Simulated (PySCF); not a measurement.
Compound: C4H9F3Si2.
Structure used (PBE0-D3(BJ)/def2-SVP), in Å, numbered top down from 1:
```xyz
18
C4H9F3Si2 angstrom
F      3.4383   -0.2859    1.8632
C      3.3485    0.1597    0.5986
F      3.2935    1.5015    0.6592
F      4.4935   -0.1616   -0.0176
Si     1.7776   -0.5638   -0.2763
Si    -0.1124    0.1973    0.8842
C     -1.6675   -0.4972    0.1184
C     -2.2412    0.1372   -1.1268
C     -2.9626    0.2772    0.1726
H      1.8120   -0.0828   -1.6891
H      1.9270   -2.0490   -0.2517
H     -0.1426    1.6902    0.7749
H      0.0309   -0.1811    2.3240
H     -1.7689   -1.5870    0.1798
H     -2.6624   -0.5277   -1.8855
H     -1.7430    1.0207   -1.5389
H     -3.8851   -0.2915    0.3175
H     -2.9635    1.2567    0.6606
```

The calculation used PBE0-D3(BJ)/def2-SVP geometry optimisation, gas phase (PySCF 2.14.0).

Masses are those of the commonest isotopes; rigid-rotor values at the optimised geometry. The values belong to one conformer with, in the numbering `[F:1][C:2]([F:3])([F:4])[SiH2:5][SiH2:6][CH:7]1[CH2:8][CH2:9]1`, C2–Si5–Si6–C7 -179°, Si5–Si6–C7–C8 -80°.

What are A, B and C (MHz)?

Ia = 168.37, Ib = 1107.51, Ic = 1143.95 u·Å²; 505379 MHz·u·Å²/I gives A = 3002, B = 456.3, C = 441.8 MHz.

Classify the top.

A near-prolate asymmetric top: κ = (2 × 456.3 − 3002 − 441.8)/(3002 − 441.8) = -0.99.

What does the inertial defect say?

Not planar: Δ = Ic − Ia − Ib = -131.93 u·Å². For a rigid frame Δ = −2 Σ m c², so Σ m c² = 65.97 u·Å² lies off the ab plane: 11.85 from hydrogen and 54.11 from heavier atoms. The atom farthest from that plane is 1.71 Å away.

List the rotational levels J(Ka,Kc) to J = 2 (MHz).

Above 0(0,0):
J = 1: 1(0,1) 898, 1(1,1) 3443, 1(1,0) 3458
J = 2: 2(0,2) 2694, 2(1,2) 5225, 2(1,1) 5269, 2(2,1) 12904, 2(2,0) 12904

Predict some low-J microwave lines.

The dipole components are |μa| = 3.12 D, |μb| = 0.88 D, |μc| = 0.47 D. Intensities carry the squares of the components, which stand as 1.00 : 0.08 : 0.02 (a : b : c). Some lines, for components of 0.1 D or more:

```csv
type,branch,"J(Ka,Kc)",MHz,lower level (cm⁻¹)
c,Q,"3(1,3) ← 3(0,3)",2509,0.180
a,R,"3(2,2) ← 2(2,1)",2694,0.430
a,R,"3(1,2) ← 2(1,1)",2716,0.176
a,R,"4(2,2) ← 3(2,1)",3593,0.520
a,R,"5(0,5) ← 4(0,4)",4489,0.300
a,R,"5(2,4) ← 4(2,3)",4490,0.640
a,R,"5(3,2) ← 4(3,1)",4491,1.066
a,R,"5(1,4) ← 4(1,3)",4527,0.387
b,Q,"4(2,2) ← 4(1,3)",7586,0.387
b,R,"3(2,2) ← 2(1,1)",10330,0.176
c,R,"3(2,2) ← 2(1,2)",10374,0.174
c,R,"3(3,1) ← 2(2,1)",15457,0.430
b,R,"4(3,2) ← 3(2,1)",16355,0.520
b,Q,"4(4,0) ← 4(3,1)",17868,1.066
```

No frequency check. No vibrational averaging or centrifugal distortion is included, and the geometry carries the error of its method.

Run time: the PBE0-D3(BJ)/def2-SVP geometry optimisation behind this (18 atoms in its input) took 2.3 min on one thread of Arm Neoverse V2, with a peak memory of 0.76 GiB. The host was shared with other jobs.
